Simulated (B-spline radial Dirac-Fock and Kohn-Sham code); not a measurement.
**Diagram lines of Ac¹⁵⁺**

System: Ac¹⁵⁺ in the configuration [Xe] 4f14 5d6.

Method: Dirac-Fock energy differences between relaxed states, corrected for Breit and QED terms. Computed with a radial B-spline solver. A line energy is the difference of two single-hole energies; the list is a selection of electric-dipole transitions between resolved j subshells. No correlation.

```
 line  energy (eV)  wavelength (Å)
 K-N3     105834.4         0.11715
 K-N2     105642.4         0.11736
 K-M3     102836.0         0.12056
 K-M2     102095.3         0.12144
 K-L3      90883.7         0.13642
 K-L2      87671.5         0.14142
L1-O3      19709.6         0.62905
L1-N3      18932.6         0.65487
L1-N2      18740.6         0.66158
L2-N4      18412.4         0.67337
L2-N1      17816.1         0.69591
L1-M3      15934.2         0.77810
L2-M4      15714.8         0.78897
L3-O1      15618.1         0.79385
L3-N5      15235.8         0.81377
L3-N4      15200.1         0.81568
L1-M2      15193.5         0.81603
L3-N1      14603.9         0.84898
L2-M1      14077.6         0.88072
L3-M5      12653.2         0.97987
L3-M4      12502.5         0.99167
L3-M1      10865.4          1.1411
M3-N5       3283.5          3.7760
M4-N6       3061.5          4.0497
M5-N7       2919.6          4.2466
M5-N6       2910.9          4.2593
M5-N3       2297.5          5.3964
M4-N2       2256.2          5.4952
```
